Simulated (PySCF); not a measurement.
A series of derivatives of [SiH3][SiH2][GeH3]

Parent skeleton `[SiH3:1][SiH2:2][GeH3:3]`; one hydrogen on atom 1 is replaced by X. Hydrogens on one atom are averaged.

Computational details: σ from GIAO-PBE0/pcSseg-1, coordinates at the PBE0-D3(BJ)/def2-SVP level, in PySCF (averaged over atoms made equivalent by symmetry, fast rotation or ring inversion, no solvent model, no relativistic terms, one conformer).

References, each an isolated molecule treated in the same way: TMS for $^{29}$Si (σ = 351.99 ppm) and $^{1}$H (σ = 31.27 ppm); GeMe4 for $^{73}$Ge (σ = 1330.28 ppm).

Parent (X = H): Si1 -103.8, Si2 -110.3, Ge3 -336.6, H(Si1) 3.65, H(Si2) 3.55, H(Ge3) 3.61 ppm. Effects are Δδ = δ(X) − δ(H), positive for deshielding.

**Question.** Order these by the shift of Ge3, most shielded first.
A. X = cBu
B. X = SH
C. X = B(OH)2
D. X = CH2CN

**Answer.** B (-13.8 ppm), D (-8.6 ppm), A (+1.3 ppm), C (+12.3 ppm).

Run times: 5 timed runs behind this (PBE0/pcSseg-1 NMR shielding; inputs of 11 to 21 atoms) took 14 to 89 s of wall time each (median 52 s), on one thread of Arm Neoverse N1 or Arm Neoverse V1. The hosts were shared with other jobs.
